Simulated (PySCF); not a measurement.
# FrN: energy against distance

Set-up: PySCF, spin-free X2C with a Gaussian nucleus, basis sets Fr cc-pVTZ-X2C, N cc-pVTZ-DK. Energies in eV from Fr + N in their ground configurations at the same level. State: ³Π (triplet), unpaired electrons σ ↑, π ↑.

```
R (Å)  UHF-CCSD    PBE0     PBE
2.193            -0.522  -0.864
2.295   -0.3260  -0.802  -1.115
2.397   -0.5141  -0.960  -1.253
2.474   -0.5885  -1.017  -1.302
2.550   -0.6188  -1.033  -1.314
2.627   -0.6142  -1.018  -1.297
2.728   -0.5674  -0.961  -1.241
2.856   -0.4630  -0.849  -1.135
3.009   -0.2972  -0.680  -0.976
3.213            -0.428  -0.740
```

Task: Put a parabola through the three lowest points of the UHF-CCSD curve and estimate Re, k and ωe (reduced mass 13.18 u; 1 eV/Å² = 0.16022 mdyn/Å; ωe = 1302.8·√(k/μ) cm⁻¹).

Result: Through R = 2.474, 2.55, 2.627 Å the second-order coefficient is 3.00 eV/Å², so Re ≈ 2.579 Å, k ≈ 0.960 mdyn/Å and ωe ≈ 352 cm⁻¹. A polynomial fit of higher order to the unrounded UHF-CCSD energies gives Re = 2.576 Å, k = 0.869 mdyn/Å, ωe = 335 cm⁻¹; anharmonicity and rounding make the difference.

The higher-order fit for each curve: UHF-CCSD: Re = 2.576 Å, ωe = 335 cm⁻¹, De = 0.62 eV; PBE0: Re = 2.548 Å, ωe = 334 cm⁻¹, De = 1.03 eV; PBE: Re = 2.540 Å, ωe = 322 cm⁻¹, De = 1.31 eV.

Correlated steps freeze 35 core orbitals. These are scalar-relativistic numbers at best; spin–orbit coupling would shift them, the dissociation energy most. The state is the lowest determinant that a PBE0 search found; another state may lie lower at other levels.
